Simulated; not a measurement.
Q: These are the eigenvalues of the occupied orbitals of an atom or ion with whole-number occupations (Ry). Method: Dirac Kohn-Sham, PBEsol, spin-unpolarised, spherical densities, finite nucleus; Fermi nuclear charge, rms radius of each element as measured or else 0.836 A^(1/3) + 0.57 fm; computed with a radial shooting solver on a logarithmic mesh with Libxc functionals.

orbital  eigenvalue
1s1/2     -17518.42
2s1/2     -4505.531
2p1/2     -4480.269
2p3/2     -3331.557

Which element is it, and in what charge state? The configuration may be excited. Open shells, if any, are shared by 2j + 1.

A: Z = 118, oganesson, charge +111: Og111+ in [He] 2s2 2p3. The list shows which subshells hold electrons but not how many an open one holds; the 1s level, -8759.2 hartree, gives Z - s = 132.4 by -(Z - s)^2/2, which with screening and relativity narrows Z to a few neighbours, and the depths of the outer levels then fix element, charge and occupations together.

Run time: the calculation behind this took 0.05 s of wall time on one thread (processor not recorded).
